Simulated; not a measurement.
Input (SVWN5/def2-TZVP):

Input:
```yaml
crystal:
  periodic: [false, false, false]
  atoms:
    - {symbol: Ge, position_ang: [-0.01667653, -0.02374786, -0.02936325]}
    - {symbol: H, position_ang: [0.55173632, -0.94519677, 1.07018852]}
    - {symbol: H, position_ang: [-1.12441123, 0.88709926, 0.54024778]}
    - {symbol: H, position_ang: [1.10632396, 0.81802910, -0.67081224]}
basis:
  gaussian:
    orbitals: def2-TZVP
hamiltonian:
  xc: {name: SVWN5}
magnetization: {spin_polarized: true, initial_magnetization: 1}
relax: {f_tol: 0.003, max_steps: 100}
```

Output:

```
WARN dft: RAYON_NUM_THREADS=1 ignored (pool sized by the plan → 1); use --threads N
Functional definition: SVWN5
integrals: 0.01 GiB planned
490 factors; their error is unknown
mean field: 0.14 GiB planned
mean field evaluation 1: about -56477.9124 eV, gradient 1.9e1 eV
mean field evaluation 2: about -56478.1901 eV, gradient 2.1e1 eV
mean field evaluation 4: about -56478.8019 eV, gradient 3.8e-1 eV
mean field evaluation 8: about -56478.7909 eV, gradient 5.6e-3 eV
mean field -56478.79090649 eV, -2075.5572831141 hartree, gradient 2.7e-5 eV, S^2 0.750982; 0 other end points of the search recorded, 0 dependent functions left out
the calculation of the forces begins
reference -56478.79093412 eV, -2075.5572841296 hartree; 18, 17 occupied and 48, 49 virtual orbitals, 490 factors
relax step   1: F+E_penalty+E_count = -56478.79090649 eV  Δ(F+E_penalty+E_count) = +0.000e0 eV  max|allowed force component| = 5.776e-2 eV/Å  Δτ_max = 0.0000 Å  (25 SCF iters, accepted)
these checks for a lower state are left out or cut short: starts, cluster_reference, orbital_swaps, neighbouring_geometries, increment
integrals: 0.01 GiB planned
490 factors; their error is unknown
mean field: 0.14 GiB planned
mean field evaluation 16: about -56478.8036 eV, gradient 1.4e-3 eV
mean field -56478.79162915 eV, -2075.5573096711 hartree, gradient 2.5e-5 eV, S^2 0.751002; 0 other end points of the search recorded, 0 dependent functions left out
the calculation of the forces begins
reference -56478.79165678 eV, -2075.5573106866 hartree; 18, 17 occupied and 48, 49 virtual orbitals, 490 factors
relax step   2: F+E_penalty+E_count = -56478.79162915 eV  Δ(F+E_penalty+E_count) = -7.227e-4 eV  max|allowed force component| = 1.633e-2 eV/Å  Δτ_max = 0.0141 Å  (25 SCF iters, accepted)
these checks for a lower state are left out or cut short: starts, cluster_reference, orbital_swaps, neighbouring_geometries, increment
integrals: 0.01 GiB planned
490 factors; their error is unknown
mean field: 0.14 GiB planned
mean field -56478.79166889 eV, -2075.5573111318 hartree, gradient 2.1e-5 eV, S^2 0.751001; 0 other end points of the search recorded, 0 dependent functions left out
the calculation of the forces begins
reference -56478.79169652 eV, -2075.5573121472 hartree; 18, 17 occupied and 48, 49 virtual orbitals, 490 factors
relax step   3: F+E_penalty+E_count = -56478.79166889 eV  Δ(F+E_penalty+E_count) = -3.975e-5 eV  max|allowed force component| = 3.243e-3 eV/Å  Δτ_max = 0.0013 Å  (18 SCF iters, accepted)
these checks for a lower state are left out or cut short: starts, cluster_reference, orbital_swaps, neighbouring_geometries, increment
integrals: 0.01 GiB planned
490 factors; their error is unknown
mean field: 0.14 GiB planned
mean field -56478.79167085 eV, -2075.5573112038 hartree, gradient 1.3e-5 eV, S^2 0.751002; 0 other end points of the search recorded, 0 dependent functions left out
the calculation of the forces begins
reference -56478.79169848 eV, -2075.5573122191 hartree; 18, 17 occupied and 48, 49 virtual orbitals, 490 factors
relax step   4: F+E_penalty+E_count = -56478.79167085 eV  Δ(F+E_penalty+E_count) = -1.958e-6 eV  max|allowed force component| = 1.268e-4 eV/Å  Δτ_max = 0.0002 Å  (18 SCF iters, accepted)
integrals: 0.01 GiB planned
490 factors; their error is unknown
mean field: 0.14 GiB planned
mean field evaluation 32: about -56478.7917 eV, gradient 1.3e-5 eV
mean field -56478.79167085 eV, -2075.5573112038 hartree, gradient 1.3e-5 eV, S^2 0.751002; 1 other end points of the search recorded, 0 dependent functions left out
the calculation of the forces begins
reference -56478.79169848 eV, -2075.5573122191 hartree; 18, 17 occupied and 48, 49 virtual orbitals, 490 factors
Total energy: -56478.79169848 eV, -2075.5573122191 hartree
Atom 0 at    -0.011256    -0.016028    -0.019815 Å, force     0.000072     0.000103     0.000127 eV/Å
Atom 1 at     0.551077    -0.951442     1.069323 Å, force    -0.000037     0.000006    -0.000068 eV/Å
Atom 2 at    -1.130207     0.886469     0.537759 Å, force     0.000020    -0.000055    -0.000050 eV/Å
Atom 3 at     1.107359     0.817185    -0.677006 Å, force    -0.000055    -0.000053    -0.000009 eV/Å
Dipole moment:     0.000689     0.000982     0.001216 e Å
```
